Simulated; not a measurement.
The numbers below are computed, except where a source is named.
B3+, configuration 2p2 (not the ground configuration). Code: a radial shooting solver on a logarithmic mesh with Libxc functionals. Model: Dirac Kohn-Sham, Wu-Cohen GGA, spin-unpolarised, spherical densities, point nucleus; open shells fill j = l - 1/2 first.

Unscreened Slater integrals over Kohn-Sham orbitals (cm^-1). Large and small components are both included. Empty in this configuration: 1s1/2.

| integral | value |
|---|---|
| F0(2p1/2,2p1/2) | 182790 |
| F0(2p1/2,1s1/2) | 247250 |
| G1(2p1/2,1s1/2) | 48034 |
| F0(1s1/2,1s1/2) | 674020 |

Cost: the calculation behind this needed 0.03 s (wall time) on one thread (processor not recorded).
